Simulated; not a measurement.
Reactions of `C[O][Ga]([NH2])[F]`.

Calculated with an electronic-structure code (gas phase, PBE0-D4/def2-TZVP geometries, no zero-point term in ΔE). CBS: MP2 limit from def2 TZ/QZ plus the TZ coupled-cluster correction, frozen cores. This one scheme is used for every species. Double bonds are as drawn, so ΔE can hold a change between cis and trans. Functionals use def2-TZVPP. B3LYP here is the variant with VWN-RPA as its local correlation; programs differ in this. def2 core potentials past Kr. For Ga, Ge, In, Y outer-core shells are correlated without core-valence functions, which leaves a few kJ/mol of doubt a bond. Scalar relativity is left out up to krypton. Each species was taken in one conformer, which may not be the lowest.

| reaction | B3LYP-D4 (kJ/mol) | r2SCAN-D4 (kJ/mol) | CCSD/CBS(def2) (kJ/mol) | CCSD(T)/CBS(def2) (kJ/mol) |
| --- | --- | --- | --- | --- |
| `C[O][Ga]([NH2])[F]` + `[GaH3]` → `C[O][Ga]([F])[GaH2]` + NH₃ | -28 | -24 | -19 | -20 |
| `C[O][Ga]([NH2])[F]` + `CN[SiH2]Cl` → `C[O][Ga]([NH2])[Cl]` + `CN[SiH2]F` | -78 | -76 | -82 | -80 |
| `C[O][Ga]([NH2])[F]` + H₂O → `C[O][Ga]([NH2])[OH]` + H–F | 37 | 37 | 32 | 30 |
| `C[O][Ga]([NH2])[F]` + `[OH][In]([Cl])[Cl]` → `C[O][Ga]([OH])[F]` + `[NH2][In]([Cl])[Cl]` | -1 | -2 | 0 | 0 |
| `C[O][Ga]([NH2])[F]` + `CO[CH2][GeH3]` → `[NH2][Ga]([F])[GeH3]` + `COCOC` | 0 | -1 | 10 | 9 |
| `C[O][Ga]([NH2])[F]` + `C/C=[CH]\[GaH2]` → `C[O][Ga]([F])[GaH2]` + `C/C=C/N` | 16 | 19 | 39 | 39 |
| `C[O][Ga]([NH2])[F]` + `C#CC[SiH2]F` → `[NH2][Ga]([F])[SiH2]F` + `C#CCOC` | 110 | 115 | 122 | 121 |
| `C[O][Ga]([NH2])[F]` + `[OH][GaH2]` → `C[O][Ga]([NH2])[OH]` + `[F][GaH2]` | 3 | 5 | 3 | 3 |
| `C[O][Ga]([NH2])[F]` + `[NH2][Y]([OH])[OH]` → `[NH2][Ga]([NH2])[F]` + `C[O][Y]([OH])[OH]` | -63 | -61 | -67 | -66 |
| `C[O][Ga]([NH2])[F]` + `CC(N)(N)F` → `C[O][Ga]([NH2])[NH2]` + `CC(N)(F)F` | 49 | 48 | 48 | 49 |

Largest T1 diagnostic: 0.015, for `[OH][GaH2]`.

Wall times of runs on species here (2 to 13 atoms): PBE0-D4/def2-TZVPP single point (29 runs), 0.15 to 12 s each on 2 to 4 threads; PBE0-D4/def2-TZVP vibrational analysis (26 runs), 0.8 s to 8.5 min each on 2 to 4 threads, plus one NVIDIA H100 GPU for one of the runs. They ran on various AMD EPYC, Arm Neoverse and Intel Xeon processors (where recorded). Some hosts and some GPUs were shared, so the times are rough. The program was a development build.
